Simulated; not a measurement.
Someone meant to run HF/3-21G run with an electronic-structure code on Cl2Sr, triplet, at a GFN2-xTB geometry (such geometries of metal compounds can be far from the true shape) (a higher spin typed on purpose: for a closed-shell molecule this is an excited state) (all electrons, no relativity).

The program was given this input:
Input:
```yaml
crystal:
  periodic: [false, false, false]
  atoms:
    - {symbol: Sr, position_ang: [0.50354995, -0.98029751, 0.16357802]}
    - {symbol: Cl, position_ang: [0.31464289, 1.39392006, -1.09624314]}
    - {symbol: Cl, position_ang: [-1.44022513, 0.79733320, 0.73059816]}
basis:
  gaussian:
    orbitals: 3-21G.json
hamiltonian:
  xc: hf
magnetization: {spin_polarized: true, initial_magnetization: 4}
```
The basis file holds 3-21G in the JSON format of the Basis Set Exchange.

It wrote (shortened):

```
Functional definition: HF
521 factors; integrals over basis functions are off by at most 1.3e-4 eV
mean field evaluation 1: about -109701.1515 eV, gradient 7.5e0 eV
mean field evaluation 2: about -109701.5780 eV, gradient 7.4e0 eV
mean field evaluation 4: about -109702.3788 eV, gradient 8.0e-1 eV
mean field evaluation 8: about -109702.4292 eV, gradient 5.8e-2 eV
mean field evaluation 16: about -109702.4302 eV, gradient 4.0e-3 eV
mean field evaluation 32: about -109703.5850 eV, gradient 1.5e-5 eV
mean field evaluation 64: about -109703.4817 eV, gradient 3.5e-1 eV
mean field evaluation 96: about -109703.5083 eV, gradient 3.0e-1 eV
mean field evaluation 128: about -109703.5346 eV, gradient 4.0e-1 eV
mean field evaluation 160: about -109703.0685 eV, gradient 3.7e-1 eV
mean field evaluation 192: about -109701.3342 eV, gradient 7.6e0 eV
mean field evaluation 224: about -109701.8653 eV, gradient 2.3e0 eV
mean field evaluation 256: about -109701.9757 eV, gradient 3.9e-1 eV
mean field evaluation 288: about -109702.4302 eV, gradient 3.1e-3 eV
mean field evaluation 320: about -109703.2737 eV, gradient 1.8e-2 eV
mean field -109703.58497163 eV, -4031.5323879466 hartree, gradient 8.9e-7 eV, S^2 6.003770; 8 other end points of the search recorded, 0 dependent functions left out
reference -109703.58497163 eV, -4031.5323879466 hartree; 38, 34 occupied and 15, 19 virtual orbitals, 521 factors
Total energy: -109703.58497163 eV, -4031.5323879466 hartree
```

Question: Why isn't this the intended calculation, and what should change?

Answer: 4 unpaired electrons were typed, another state of the same parity. The run ends without an error, but with the wrong result: -4031.53239 Eh against -4031.75845 Eh for the correct input (141.9 kcal/mol). Signs: <S^2> 6.00 in place of 2.01. Mend: 2.
```diff
   xc: hf
-magnetization: {spin_polarized: true, initial_magnetization: 4}
+magnetization: {spin_polarized: true, initial_magnetization: 2}
```
